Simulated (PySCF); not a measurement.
`O=CN1[SiH2]N[SiH2]1`. Theory: PBE0-D3(BJ)/def2-SVP geometry optimisation, gas phase (PySCF 2.14.0).

```
atom  x, y, z in Å
O1     2.5908    0.0347    1.1114
C2     1.7348   -0.7194    0.7110
N3     0.5374   -0.3071    0.2125
Si4   -0.9535   -0.9937   -0.4581
N5    -1.4857    0.6551   -0.6069
Si6   -0.0290    1.3758    0.0482
H7     1.8702   -1.8282    0.7221
H8    -0.7585   -1.7494   -1.7315
H9    -1.7144   -1.8633    0.4880
H10   -2.3486    1.0596   -0.9396
H11   -0.1927    2.1058    1.3365
H12    0.7682    2.2057   -0.8978
```

Question: What is the longest distance between nuclei?

Answer: O1···H10, 5.45 Å; the next longest distance is 5.38 Å.

Question: Work out the bond lengths O1=C2, N3–Si4, Si4–H8, Si4–H9, N5–H10, Si6–H12 in Å.

Answer: For O1=C2 the difference vector is (-0.8560, -0.7541, -0.4004) Å, of length 1.2090 Å. O1=C2 1.209; N3–Si4 1.773; Si4–H8 1.494; Si4–H9 1.493; N5–H10 1.009; Si6–H12 1.490 Å.

Question: Give the dihedral angles H10–N5–Si6–N3, C2–N3–Si6–H12, O1–C2–N3–Si4.

Answer: H10–N5–Si6–N3 179° (antiperiplanar); C2–N3–Si6–H12 64° (synclinal); O1–C2–N3–Si4 180° (antiperiplanar). Dihedral signs follow IUPAC: positive where, seen along the central bond, the front bond turns clockwise onto the rear one.

Question: What is the repulsion energy of the bare nuclei, Σ ZA·ZB/RAB?

Answer: 368.74 Eh over 66 pairs, with full nuclear charges and distances in bohr; the largest single term is 39.99 Eh (Si4 with Si6).

Question: How far apart are these pairs, which share no bond: Si4···H12, N5···H7, Si6···H10, H7···H12, H9···H10?

Answer: Si4···H12 3.660 Å (3 bonds apart); N5···H7 4.381 Å (4 bonds apart); Si6···H10 2.541 Å (2 bonds apart); H7···H12 4.485 Å (4 bonds apart); H9···H10 3.314 Å (3 bonds apart).

The point group is Cs within 0.08 Å; differences among equivalent distances and angles are scatter left by the optimiser. No frequency check. The numbers are those of one conformer.

Run time: the PBE0-D3(BJ)/def2-SVP geometry optimisation behind this (12 atoms in its input) took 54 s on one thread of Intel Xeon Platinum 8488C, with a peak memory of 0.49 GiB. The host was shared, so the time is rough.
